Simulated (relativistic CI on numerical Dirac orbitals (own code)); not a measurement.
Calculated levels, Fm LXXXII

Method of calculation: Dirac-Coulomb-Breit CI, orbitals from a KLI potential per configuration, QED by a radiative potential, unscaled Slater integrals (own radial code, finite nucleus).

Configurations in the expansion (outside the closed core [Ne]): 3s²3p⁶3d, 3s²3p⁵3d², 3s3p⁶3d², 3s²3p⁶4s, 3s²3p⁶4p, 3s²3p⁶4d, 3s²3p⁵3d4s, 3s²3p⁶4f, 3s²3p⁵3d4p, 3p⁶3d³, 3p⁵3d⁴, 3p⁵3d³4s. Double excitations out of closed p, d and f shells are left out; levels of such configurations are missing from the list, as are those of other unlisted configurations, and high levels can miss mixing partners. These lack a partner that the ground configuration has and come out too high: 3s²3p⁵3d4p.

The lowest level is 3s²3p⁶3d ²D3/2, with 100 % of that term; Hund's rules for 3s²3p⁶3d give ²D with J = 3/2, in agreement.

```tsv
No.	Configuration	Term	J	E (eV)	%	Landé g	jj configuration (%)
1	3s²3p⁶3d	²D	3/2	0.00	100	0.773	3d3/2 (100)
2	3s²3p⁶3d	²D	5/2	312.32	100	1.176	3d5/2 (100)
3	3s²3p⁵3d²	⁴D°	3/2	378.77	33	0.916	3p3/2^3 3d3/2^2 (100)
4	3s²3p⁵3d²	⁴D°	1/2	386.14	75	0.181	3p3/2^3 3d3/2^2 (99)
5	3s²3p⁵3d²	⁴F°	5/2	389.05	31	0.980	3p3/2^3 3d3/2^2 (99)
6	3s²3p⁵3d²	²G°	7/2	390.24	36	1.000	3p3/2^3 3d3/2^2 (100)
7	3s²3p⁵3d²	²P°	3/2	428.77	37	1.295	3p3/2^3 3d3/2^2 (100)
8	3s²3p⁵3d²	⁴D°	5/2	681.35	48	1.221	3p3/2^3 3d3/2 3d5/2 (100)
9	3s²3p⁵3d²	⁴G°	9/2	685.86	69	1.148	3p3/2^3 3d3/2 3d5/2 (100)
10	3s²3p⁵3d²	⁴F°	7/2	692.33	49	1.205	3p3/2^3 3d3/2 3d5/2 (100)
11	3s²3p⁵3d²	⁴D°	3/2	699.41	49	1.084	3p3/2^3 3d3/2 3d5/2 (99)
12	3s²3p⁵3d²	²H°	11/2	701.04	76	1.109	3p3/2^3 3d3/2 3d5/2 (100)
13	3s²3p⁵3d²	⁴P°	5/2	701.21	40	1.207	3p3/2^3 3d3/2 3d5/2 (100)
14	3s²3p⁵3d²	²G°	7/2	704.32	42	1.080	3p3/2^3 3d3/2 3d5/2 (100)
15	3s²3p⁵3d²	²S°	1/2	715.84	36	1.599	3p3/2^3 3d3/2 3d5/2 (100)
16	3s²3p⁵3d²	²F°	7/2	721.52	35	1.094	3p3/2^3 3d3/2 3d5/2 (100)
17	3s²3p⁵3d²	⁴D°	5/2	724.44	50	1.241	3p3/2^3 3d3/2 3d5/2 (100)
18	3s²3p⁵3d²	²G°	9/2	727.87	65	1.075	3p3/2^3 3d3/2 3d5/2 (100)
19	3s²3p⁵3d²	⁴S°	3/2	730.73	39	1.454	3p3/2^3 3d3/2 3d5/2 (100)
20	3s²3p⁵3d²	²D°	3/2	757.90	48	0.863	3p3/2^3 3d3/2 3d5/2 (99)
21	3s²3p⁵3d²	²F°	5/2	765.43	81	0.876	3p3/2^3 3d3/2 3d5/2 (99)
22	3s²3p⁵3d²	²P°	1/2	773.75	74	0.608	3p3/2^3 3d3/2 3d5/2 (98)
23	3s²3p⁵3d²	⁴G°	11/2	996.27	76	1.205	3p3/2^3 3d5/2^2 (100)
24	3s²3p⁵3d²	²D°	5/2	1009.98	53	1.191	3p3/2^3 3d5/2^2 (100)
25	3s²3p⁵3d²	⁴F°	9/2	1012.42	52	1.190	3p3/2^3 3d5/2^2 (100)
26	3s²3p⁵3d²	²F°	7/2	1018.55	51	1.220	3p3/2^3 3d5/2^2 (100)
27	3s²3p⁵3d²	²P°	1/2	1030.09	60	1.078	3p3/2^3 3d5/2^2 (100)
28	3s²3p⁵3d²	²F°	7/2	1050.39	47	1.166	3p3/2^3 3d5/2^2 (99)
29	3s²3p⁵3d²	²P°	3/2	1065.15	51	1.258	3p3/2^3 3d5/2^2 (100)
30	3s²3p⁵3d²	²D°	5/2	1080.12	58	1.152	3p3/2^3 3d5/2^2 (99)
31	3s²3p⁵3d²	²P°	3/2	1082.60	62	1.264	3p3/2^3 3d5/2^2 (99)
32	3s²3p⁵3d²	⁴G°	5/2	1934.96	49	0.738	3p1/2 3p3/2^4 3d3/2^2 (100)
33	3s²3p⁵3d²	²P°	1/2	2001.27	53	0.627	3p1/2 3p3/2^4 3d3/2^2 (100)
34	3s²3p⁵3d²	²D°	3/2	2005.25	49	0.790	3p1/2 3p3/2^4 3d3/2^2 (100)
35	3s²3p⁵3d²	⁴G°	7/2	2236.66	50	0.994	3p1/2 3p3/2^4 3d3/2 3d5/2 (100)
36	3s²3p⁵3d²	²D°	5/2	2240.30	25	1.040	3p1/2 3p3/2^4 3d3/2 3d5/2 (100)
37	3s²3p⁵3d²	⁴D°	3/2	2249.51	40	1.131	3p1/2 3p3/2^4 3d3/2 3d5/2 (100)
38	3s²3p⁵3d²	⁴P°	1/2	2254.54	49	1.752	3p1/2 3p3/2^4 3d3/2 3d5/2 (100)
39	3s²3p⁵3d²	²H°	9/2	2256.63	56	0.989	3p1/2 3p3/2^4 3d3/2 3d5/2 (100)
40	3s²3p⁵3d²	²D°	5/2	2298.17	33	1.122	3p1/2 3p3/2^4 3d3/2 3d5/2 (100)
41	3s3p⁶3d²	⁴F	3/2	2298.79	72	0.509	3s 3d3/2^2 (100)
42	3s²3p⁵3d²	²F°	7/2	2304.03	53	1.082	3p1/2 3p3/2^4 3d3/2 3d5/2 (100)
43	3s²3p⁵3d²	²P°	3/2	2313.49	39	1.312	3p1/2 3p3/2^4 3d3/2 3d5/2 (100)
44	3s3p⁶3d²	⁴F	5/2	2313.56	36	1.019	3s 3d3/2^2 (100)
45	3s3p⁶3d²	⁴P	1/2	2345.79	47	2.050	3s 3d3/2^2 (99)
46	3s²3p⁵3d²	⁴D°	7/2	2551.79	40	1.225	3p1/2 3p3/2^4 3d5/2^2 (100)
47	3s²3p⁵3d²	²G°	9/2	2562.46	41	1.108	3p1/2 3p3/2^4 3d5/2^2 (100)
48	3s²3p⁵3d²	²P°	3/2	2568.75	30	1.296	3p1/2 3p3/2^4 3d5/2^2 (100)
49	3s²3p⁵3d²	²F°	5/2	2574.81	39	1.070	3p1/2 3p3/2^4 3d5/2^2 (100)
50	3s3p⁶3d²	⁴F	7/2	2605.74	84	1.185	3s 3d3/2 3d5/2 (100)
51	3s²3p⁵3d²	²P°	1/2	2608.89	72	0.628	3p1/2 3p3/2^4 3d5/2^2 (100)
52	3s3p⁶3d²	⁴F	5/2	2610.91	56	1.151	3s 3d3/2 3d5/2 (100)
53	3s3p⁶3d²	⁴P	3/2	2621.65	83	1.524	3s 3d3/2 3d5/2 (100)
54	3s3p⁶3d²	²G	9/2	2629.55	75	1.141	3s 3d3/2 3d5/2 (100)
55	3s3p⁶3d²	²F	5/2	2635.10	56	1.088	3s 3d3/2 3d5/2 (100)
56	3s3p⁶3d²	²G	7/2	2642.91	75	0.929	3s 3d3/2 3d5/2 (100)
57	3s3p⁶3d²	²P	3/2	2647.53	53	1.091	3s 3d3/2 3d5/2 (99)
58	3s3p⁶3d²	²P	1/2	2656.20	68	1.279	3s 3d3/2 3d5/2 (99)
59	3s3p⁶3d²	⁴F	9/2	2918.35	75	1.252	3s 3d5/2^2 (100)
60	3s3p⁶3d²	²D	5/2	2939.52	50	1.324	3s 3d5/2^2 (100)
61	3s3p⁶3d²	²F	7/2	2949.77	64	1.083	3s 3d5/2^2 (100)
62	3s3p⁶3d²	²D	3/2	2957.97	44	1.049	3s 3d5/2^2 (100)
63	3s3p⁶3d²	²S	1/2	2983.39	64	1.915	3s 3d5/2^2 (100)
64	3s²3p⁶4s	²S	1/2	4204.47	100	1.982	4s (100)
65	3s²3p⁶4p	²P°	1/2	4346.65	100	0.646	4p1/2 (100)
66	3s²3p⁵3d4s	⁴P°	1/2	4563.80	79	2.213	3p3/2^3 3d3/2 4s (100)
67	3s²3p⁵3d4s	⁴P°	3/2	4581.32	51	1.416	3p3/2^3 3d3/2 4s (99)
68	3s²3p⁵3d4s	²F°	7/2	4583.26	52	1.177	3p3/2^3 3d3/2 4s (100)
69	3s²3p⁵3d4s	²P°	1/2	4585.15	56	0.566	3p3/2^3 3d3/2 4s (99)
70	3s²3p⁵3d4s	²F°	5/2	4585.88	40	1.006	3p3/2^3 3d3/2 4s (100)
```

Energies count from the lowest computed level; ° marks odd parity. Filled j subshells are mostly left out of the jj labels.

The mean weight of the leading LS term, summed over parents, in these 70 levels is 56 %, and that of the leading jj configuration (from the same eigenvectors) 100 %, so jj coupling describes them better and the LS labels are nominal.

At this charge energies of transitions that change n are usually good to better than 1 %, and those within a shell (Δn = 0) to a few per cent.

LS names give the leading component of a level, which can be under half, so a name can repeat, a term be missing and a line seem to break the LS rules.

Time and hardware: the run behind this needed 0.82 s (wall time) on one thread of Arm Neoverse N1. The host was shared with other jobs.
